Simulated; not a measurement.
Reactions of dichlorosilane (DCS) (`Cl[SiH2]Cl`).

Calculated with an electronic-structure code (gas phase, PBE0-D4/def2-TZVP geometries, no zero-point term in ΔE). CCSD(T)/CBS is the MP2 limit (def2-TZVPP, def2-QZVPP) plus CCSD(T) − MP2 in def2-TZVPP, frozen cores. This one scheme is used for every species. Functionals use def2-TZVPP. B3LYP here is the variant with VWN-RPA as its local correlation; programs differ in this. def2 core potentials past Kr. For Ge, I, Sn outer-core shells are correlated without core-valence functions, which leaves a few kJ/mol of doubt a bond. Scalar relativity is left out up to krypton. One conformer a species, not always the lowest.

| reaction | B3LYP-D4 (kJ/mol) | B2PLYP (kJ/mol) | HF/CBS(def2) (kJ/mol) |
| --- | --- | --- | --- |
| `Cl[SiH2]Cl` + `Cl[Si](Cl)(Cl)I` → `Cl[SiH](Cl)I` + `Cl[SiH](Cl)Cl` | -7 | -9 | -12 |
| `Cl[SiH2]Cl` + `CCC1=CS1` → `Cl[SiH2]C1=CS1` + `CCCl` | 106 | 108 | 114 |
| `Cl[SiH2]Cl` + `CC(C)[Si](Cl)(Cl)C(C)C` → `CC(C)[SiH2]Cl` + `CC(C)[Si](Cl)(Cl)Cl` | -1 | -4 | -6 |
| `Cl[SiH2]Cl` + `F[Si](S)(Cl)Cl` → `F[Si](Cl)(Cl)S[SiH2]Cl` + HCl | 29 | 39 | 52 |
| `Cl[SiH2]Cl` + `C=C[SiH2]N[SiH3]` → `[SiH3]N[SiH2][SiH2]Cl` + `C=CCl` | 154 | 167 | 185 |
| `Cl[SiH2]Cl` + `C=CCN[SiH3]` → `C=CCN[SiH2]Cl` + `[SiH3]Cl` | -20 | -19 | -19 |
| `Cl[SiH2]Cl` + `[F][GeH2][CH2]Cl` → `ClC[SiH2]Cl` + `[F][GeH2][Cl]` | 1 | 2 | -4 |
| `Cl[SiH2]Cl` + `CN[SiH2]F` → `CN([SiH2]F)[SiH2]Cl` + HCl | 31 | 36 | 43 |
| `Cl[SiH2]Cl` + `F[Si](F)(Cl)O[SiH2]Cl` → `Cl[SiH2]O[SiH](Cl)Cl` + `F[SiH](F)Cl` | 2 | 2 | 9 |
| `Cl[SiH2]Cl` + `C=C[CH2][SnH3]` → `C=C[SiH2]Cl` + `Cl[CH2][SnH3]` | 136 | 137 | 137 |

Question: Give the CCSD(T)/CBS values in the same order. (An estimate is asked.)

Answer: Computed: -8, 108, 0, 30, 165, -20, 7, 29, 3, 137 kJ/mol.

Largest T1 diagnostic: 0.012, for `C=C[CH2][SnH3]`.

Wall times of runs on species here (2 to 23 atoms): PBE0-D4/def2-TZVPP single point (30 runs), 0.2 to 18 s each on 2 to 6 threads, plus one NVIDIA H100 GPU for 7 of the runs; PBE0-D4/def2-TZVP vibrational analysis (22 runs), 1.5 s to 13 min each on 2 to 4 threads, plus one NVIDIA H100 GPU for 2 of the runs. They ran on various AMD EPYC, Arm Neoverse and Intel Xeon processors (where recorded). Some hosts and some GPUs were shared with other jobs. The program was a development build.
